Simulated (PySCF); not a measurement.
Ga2(mu-F)2(Cl)4 (Cl4F2Ga2), SMILES [Ga]([F])([Cl])[Cl].[F][Ga]([Cl])[Cl] (of the two monomers; the molecule is their bridged dimer), neutral, multiplicity 1.

Coordinates come from a TPSSh-D3(BJ)/def2-SVP optimisation. The isomer is the one that the SMILES or the coordinates give; other isomers of the formula were not compared.

Calculation: TDA-CAM-B3LYP/def2-SVPD run with PySCF.

Vertical excitations. The molecule is in vacuum. State labels are in the subgroup D2h.

Question: Estimate the UV-visible absorptions. (Estimate from the structure and the level; the computed values follow.)

Answer: 
```csv
state,symmetry,energy (eV),λ (nm),f,main pairs
S1,B3g,6.46,192,0.000,"HOMO→LUMO 76 %, HOMO−1→LUMO+1 19 %"
S2,B2u,6.51,191,0.039,"HOMO−1→LUMO 74 %, HOMO→LUMO+1 21 %"
S3,B1g,6.53,190,0.000,"HOMO−2→LUMO 74 %, HOMO−3→LUMO+1 22 %"
S4,Au,6.54,189,0.000,"HOMO−3→LUMO 74 %, HOMO−2→LUMO+1 23 %"
S5,B1u,6.78,183,0.134,"HOMO−4→LUMO 77 %, HOMO−6→LUMO+1 19 %"
S6,B2g,6.82,182,0.000,"HOMO−5→LUMO 78 %, HOMO−7→LUMO+1 18 %"
T1,B3g,6.01,206,0,"HOMO→LUMO 69 %, HOMO−1→LUMO+1 25 %"
T2,B2u,6.04,205,0,"HOMO−1→LUMO 66 %, HOMO→LUMO+1 28 %"
```
Triplets are in the Tamm–Dancoff approximation.
